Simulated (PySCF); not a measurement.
[Zn(OCH3)(F)], neutral singlet in the gas phase. 

Cartesian coordinates (Å):
```xyz
7

Zn    -0.0037    -0.0086    -0.0022
O     -1.6009    -0.7124     0.3214
C     -2.7323    -0.4176    -0.4704
H     -3.0185     0.6639    -0.4648
H     -3.6014    -0.9805    -0.0587
H     -2.6273    -0.7263    -1.5405
F      1.6234     0.5909    -0.1787
```
Charge 0, spin multiplicity 1.

All levels are single points at this geometry (BP86-D3(BJ)/def2-SVP); Pople sets use spherical d functions. Orbital energies aren't observables, and empty levels follow the basis.

B3LYP-D3(BJ)/def2-TZVP in PySCF gives HOMO (eV) = -7.64.

Q: Estimate the HOMO (eV) from each of these levels: PBE-D3(BJ)/def2-TZVP in PySCF; TPSSh-D3(BJ)/def2-TZVP in PySCF; B3LYP/3-21G in PySCF; B3LYP/6-311+G** (LANL2DZ on Zn) in PySCF; B3LYP/6-31G* (LANL2DZ on Zn) in PySCF; B3LYP/LANL2DZ in PySCF; M06-2X/6-31G* (LANL2DZ on Zn) in PySCF; PBE/6-31G* (LANL2DZ on Zn) in PySCF; SVWN5/6-31G* (LANL2DZ on Zn) in PySCF; HF/3-21G in PySCF; HF/6-31G* (LANL2DZ on Zn) in PySCF; HF/STO-3G in PySCF.

A: 
| level | HOMO (eV) |
|---|---|
| PBE-D3(BJ)/def2-TZVP in PySCF | -6.32 |
| TPSSh-D3(BJ)/def2-TZVP in PySCF | -7.00 |
| B3LYP/3-21G in PySCF | -6.78 |
| B3LYP/6-311+G** (LANL2DZ on Zn) in PySCF | -7.57 |
| B3LYP/6-31G* (LANL2DZ on Zn) in PySCF | -7.08 |
| B3LYP/LANL2DZ in PySCF | -7.28 |
| M06-2X/6-31G* (LANL2DZ on Zn) in PySCF | -8.94 |
| PBE/6-31G* (LANL2DZ on Zn) in PySCF | -5.73 |
| SVWN5/6-31G* (LANL2DZ on Zn) in PySCF | -5.90 |
| HF/3-21G in PySCF | -11.10 |
| HF/6-31G* (LANL2DZ on Zn) in PySCF | -11.42 |
| HF/STO-3G in PySCF | -5.12 |
